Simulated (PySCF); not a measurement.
This PySCF input asks for the NMR shieldings of SMILES C[C@@H]1C[C@H]([AsH2])[C@@H]1[AsH2], C₅H₁₂As₂; the geometry comes from GFN2-xTB.

```python
import basis_set_exchange as bse
import numpy as np
from pyscf import gto, dft
from pyscf.prop import nmr

atoms = """
C     1.850997    0.183416   -0.818645
C     1.101326    0.420769    0.480725
C     0.636535   -0.871684    1.172475
C    -0.805154   -0.586986    0.721304
As   -1.401201   -1.729685   -0.792668
C    -0.376827    0.832040    0.305388
As   -0.971937    1.442203   -1.489146
H     2.846123   -0.211757   -0.621032
H     1.307878   -0.531935   -1.442212
H     1.952067    1.121018   -1.371577
H     1.682537    1.094137    1.118227
H     0.763540   -0.848082    2.255364
H     1.084792   -1.791815    0.785213
H    -1.548988   -0.623904    1.524897
H    -2.831568   -1.265761   -0.721170
H    -1.759280   -2.894060    0.100413
H    -0.669551    1.577849    1.054719
H    -0.529394    2.869190   -1.269772
H    -2.341699    1.824299   -0.999965
"""
names = dict.fromkeys(["C", "As", "H"], "pcSseg-1")
basis = {el: gto.basis.parse(bse.get_basis(n, elements=[el], fmt="nwchem")) for el, n in names.items()}
mol = gto.M(atom=atoms, basis=basis, charge=0, verbose=0)
mf = dft.RKS(mol, xc="PBE0")
mf.grids.level = 2
mf.grids.alignment = dft.numint.BLKSIZE   # the property module wants whole blocks of grid points
mf.conv_tol = 1e-9
mf.kernel()

calc = nmr.RKS(mf)   # GIAO
C = mf.mo_coeff
Co = C[:, mf.mo_occ > 0]
resp = mf.gen_response(singlet=True, hermi=2)
def vind(x):   # induced exchange potential for any number of trial vectors
    d = np.einsum("pi,xij,qj->xpq", C, 2 * x.reshape(-1, C.shape[1], Co.shape[1]), Co, optimize=True)
    return np.einsum("xpq,pi,qj->xij", resp(d - d.transpose(0, 2, 1)), C, Co, optimize=True).ravel()
mo1, _ = nmr.rhf.solve_mo1(calc, with_cphf=vind)
sigma = calc.kernel(mo1)
for i, s in enumerate(sigma):   # ppm
    w = np.linalg.eigvalsh((s + s.T) / 2)
    print("%2d %-2s iso %8.1f  s11 %8.1f  s22 %8.1f  s33 %8.1f" % (i, mol.atom_pure_symbol(i), w.mean(), *w))
```

Q: What are the results?

A: 
```
 0 C  iso    162.7  s11    150.9  s22    159.5  s33    177.6
 1 C  iso    153.6  s11    142.2  s22    150.2  s33    168.4
 2 C  iso    150.5  s11    136.0  s22    148.7  s33    167.0
 3 C  iso    158.7  s11    131.4  s22    157.7  s33    187.1
 4 As iso   1719.5  s11   1573.4  s22   1648.6  s33   1936.6
 5 C  iso    151.7  s11    121.5  s22    160.5  s33    173.1
 6 As iso   1774.9  s11   1619.7  s22   1769.0  s33   1936.1
 7 H  iso     30.4  s11     26.1  s22     27.1  s33     38.0
 8 H  iso     29.5  s11     25.3  s22     30.8  s33     32.5
 9 H  iso     30.4  s11     25.3  s22     29.8  s33     36.2
10 H  iso     29.3  s11     24.5  s22     27.5  s33     35.9
11 H  iso     28.8  s11     25.4  s22     26.2  s33     35.0
12 H  iso     30.1  s11     26.1  s22     28.5  s33     35.8
13 H  iso     28.2  s11     22.3  s22     28.0  s33     34.2
14 H  iso     28.5  s11     20.6  s22     25.0  s33     39.8
15 H  iso     28.7  s11     21.3  s22     23.7  s33     41.1
16 H  iso     27.7  s11     22.2  s22     27.7  s33     33.1
17 H  iso     29.0  s11     21.2  s22     24.0  s33     41.6
18 H  iso     29.1  s11     21.6  s22     24.9  s33     40.8
```

These numbers come from an equivalent density-fitted implementation of the same equations, which agrees with the script to about 0.01 ppm for H and up to a few tenths of a ppm for heavy atoms, so last digits may differ.

Relativistic effects, spin–orbit coupling among them, are left out; they matter for As and for the light atoms bonded to it.

Size and cost of the density-fitted run: 227 basis functions, 100 s wall time on 1 thread of an Arm Neoverse N1, shared host; peak memory 1 GiB.
